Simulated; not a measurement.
Species: H3BN, SMILES `[BH-]N` (charge -1, multiplicity 1).

Give a relaxed geometry from PBE0-D3(BJ)/def2-TZVPD.

This is not unique; one that fits is the end point of this relaxation (other conformers can exist; outside a Z-matrix the atoms follow the SMILES, hydrogens last).
Bonds (Å): B1–N2 1.423, B1–H3 1.237, N2–H4 1.023, N2–H5 1.002. Bond angles (°): N2–B1–H3 107.3, B1–N2–H4 125.8, B1–N2–H5 122.1, H4–N2–H5 112.1.
